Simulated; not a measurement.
Species: the plutonium ion Pu46+. Configuration: [Kr] 4d10 4f2. Method: Dirac Kohn-Sham, exchange-only PBE, spin-unpolarised, spherical densities, finite nucleus; open shells fill j = l - 1/2 first; Fermi nuclear charge, rms radius 5.8948 fm; computed with a radial shooting solver on a logarithmic mesh with Libxc functionals.

X-ray form factor f0, the Fourier transform of the density (f0(0) = 48):

sin(theta)/lambda (1/angstrom),f0 (electrons)
0.05,47.952
0.1,47.810
0.15,47.575
0.2,47.248
0.25,46.834
0.3,46.334
0.4,45.100
0.5,43.588
0.6,41.848
0.8,37.903
1,33.705
1.25,28.679
1.5,24.361
2,18.412

Timing: the run behind this took 0.15 s (wall time) on one thread (processor not recorded).
